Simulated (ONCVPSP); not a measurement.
Which change was made? (Cf, ONCV)

```
Element                 : californium (Cf)
Generator               : ONCVPSP 4.0.1
Type                    : optimised norm-conserving Vanderbilt (ONCV)
Functional              : PW91
Relativity              : scalar-relativistic
Frozen core             : [Xe] 4f14 5d10
Valence charge          : 20
Reference configuration : 5f9 6s2 6p6 6d1 7s2
Partial waves           : 6s+7s: rc 2.05 bohr, ncon 4, nbas 7, qcut 4.9 1/bohr, 2 projectors; 6p: rc 2.05 bohr, ncon 4, nbas 8, qcut 7.2 1/bohr, 2 projectors, debl 2.8 Ha; 6d: rc 2.35 bohr, ncon 4, nbas 7, qcut 4.1 1/bohr, 2 projectors, debl 2.5 Ha; 5f: rc 1.50 bohr, ncon 3, nbas 8, qcut 12.9 1/bohr, 1 projector
Local potential         : polynomial inside 1.15 bohr (lpopt 5, dvloc0 0 Ha)
Core correction         : Teter function, fcfact 4.75, rcfact 1.75
```

Cutoffs, loose and tight: the cutoffs (Ha) at which the residual kinetic energy of the hardest occupied pseudo-wave falls to 1 and 0.1 mHa per electron. They do not see the model core or the augmentation charge, which bear on the density cutoff. Test errors are all-electron minus pseudo excitation energies from the reference, over the configurations 5f10 6s2 6p6 6d0 7s2; 5f10 6s2 6p6 6d0 7s1; 5f10 6s2 6p6 6d0 7s0; 5f10 6s2 6p6 6d0 7s1.5; variants that change the core or the reference have their own tests.

The base gives: outcome: generated; cutoff, loose: 58 Ha; cutoff, tight: 66 Ha; bound ghosts: s; GHOST(+) flags above zero: p, d; largest test error (meV): -97.

Task: After one change the result is: outcome: generated; cutoff, loose: 44 Ha; cutoff, tight: 50 Ha; bound ghosts: none; GHOST(+) flags above zero: s; largest test error (meV): -31. Which change was it?
A. all radii but the core radius scaled by about 1.31 (s 2.68, p 2.68, d 3.08, f 1.96 bohr); local potential polynomial inside 1.50 bohr (lpopt 5, dvloc0 0 Ha)
B. all radii but the core radius scaled by about 1.18 (s 2.42, p 2.42, d 2.76, f 1.76 bohr); local potential polynomial inside 1.36 bohr (lpopt 5, dvloc0 0 Ha)
C. all radii but the core radius scaled by about 0.85 (s 1.74, p 1.74, d 2.00, f 1.28 bohr); local potential polynomial inside 0.98 bohr (lpopt 5, dvloc0 0 Ha)

Result: A. The others give: all radii but the core radius scaled by about 0.85 (s 1.74, p 1.74, d 2.00, f 1.28 bohr); local potential polynomial inside 0.98 bohr (lpopt 5, dvloc0 0 Ha) → outcome: generated; cutoff, loose: 64 Ha; cutoff, tight: 72 Ha; bound ghosts: s, p; GHOST(+) flags above zero: d; largest test error (meV): -125 | all radii but the core radius scaled by about 1.18 (s 2.42, p 2.42, d 2.76, f 1.76 bohr); local potential polynomial inside 1.36 bohr (lpopt 5, dvloc0 0 Ha) → outcome: generated; cutoff, loose: 50 Ha; cutoff, tight: 57 Ha; bound ghosts: s; GHOST(+) flags above zero: p; largest test error (meV): -55.

Timing: 4 timed runs behind this took 7.8 to 10 s of wall time each, on one thread (processor not recorded).
